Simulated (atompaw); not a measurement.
Pseudopotential generation for Pd: PAW (atompaw), LDA (PW92), scalar-relativistic.

- Element: Pd (Z = 46)
- Generator: atompaw 4.2.0.5
- Type: PAW
- Functional: LDA (PW92)
- Relativity: scalar-relativistic
- Frozen core: [Ar] 3d10
- Valence charge: 18
- Reference configuration: 4s2 4p6 4d10 5s0 5p0
- Partial waves: 4s (bound): rc 1.55 bohr; 5s (bound, empty): rc 1.75 bohr; 4p (bound): rc 1.25 bohr; 5p (bound, empty): rc 1.75 bohr; 4d (bound): rc 1.75 bohr; 4d channel at 0.1 Ry: rc 1.75 bohr
- Local potential: troulliermartins scheme with l = 3 at 0 Ry, radius 1.20 bohr
- Core correction: smooth core density matched at 1.20 bohr
- Augmentation charge: besselshape compensation charge, radius 1.55 bohr; PAW radius 1.75 bohr; waves and projectors: custom rrkj vanderbiltortho

(1) Is a potential produced?

## Answers

(1) No. atompaw 4.2.0.5 stopped with "atompaw: The overlap operator has at least one negative eigenvalue!": the overlap operator built from these waves and projectors is not positive definite.

Cost: the atompaw run behind this lasted 12 s of wall time on one thread (processor not recorded).
